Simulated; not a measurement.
The same path of C2H8BCl2N (14 atoms, charge 0, multiplicity 1) was run twice with different band settings. Lost on the way: B1–Cl2, N8–H14. Made: Cl2–H14.

Method: RKS revPBE-D4/6-31G*.

Relaxed end points:

```xyz
14
Properties=species:S:1:pos:R:3
B 0.084 0.168 0.260
Cl 0.458 -0.776 1.833
C 1.275 0.159 -0.806
H 1.394 -0.860 -1.210
H 1.074 0.824 -1.668
H 2.247 0.445 -0.365
Cl -1.578 -0.314 -0.474
N -0.225 1.705 0.782
H -0.623 2.217 -0.018
C 0.927 2.461 1.364
H 1.345 1.856 2.180
H 1.685 2.594 0.581
H 0.594 3.440 1.740
H -0.984 1.628 1.475
```

```xyz
14
Properties=species:S:1:pos:R:3
B 0.013 0.747 -0.468
Cl -0.335 -0.240 3.094
C 1.369 0.083 -0.914
H 1.295 -1.016 -0.835
H 1.557 0.300 -1.983
H 2.252 0.411 -0.341
Cl -1.523 0.196 -1.230
N -0.133 1.743 0.538
H -1.065 2.148 0.657
C 0.932 2.532 1.173
H 1.886 1.993 1.092
H 1.041 3.518 0.686
H 0.712 2.684 2.243
H -0.328 0.448 1.960
```

Common settings: climbing image yes; spring 5.0 eV/Å²; optimiser quadratic models (default); start path through a guess of the saddle point; force threshold 0.03 eV/Å; iteration limit 60; end points relaxed.

| run | movable images |
| --- | --- |
| 1 | 9 |
| 2 | 1 |

(1) What does each run give, and how far can it be trusted?

Results:

(1) Run 1: converged after 16 iterations, highest image 1.247 eV above the first end. A vibrational analysis at the climbing image gives one clearly imaginary mode, 583i cm⁻¹: a first-order saddle point.
Run 2: converged after 22 iterations, highest image 1.247 eV above the first end. Neighbouring images differ by up to 1.2 eV, so the band resolves the path poorly. Another band between the same ends (9 images) ends at a top of the same energy, where a vibrational analysis finds 1 clearly imaginary mode. So few images can step over the top or miss a turn of the path.
The orbitals stay closed-shell, which can raise the energy where a bond breaks towards radicals; this wasn't checked here.

Wall time of the runs: revPBE-D4/6-31G* relaxation (2 runs, 14 atoms), 15 to 17 s each; revPBE-D4/6-31G* vibrational analysis, 55 s; revPBE-D4/6-31G* path search (2 runs, 14 atoms), 26 s to 2.8 min each. They ran on 4 threads of Intel Xeon Platinum 8488C (Sapphire Rapids). Launch command: `dft run input.yaml --threads 4 --pin off --max-ram 5120MiB --backend cpu --events-out ev --progress --plain --runs-dir out`. The times give a sense of scale, and aren't a controlled comparison. The hosts were shared, and the program was a development build.
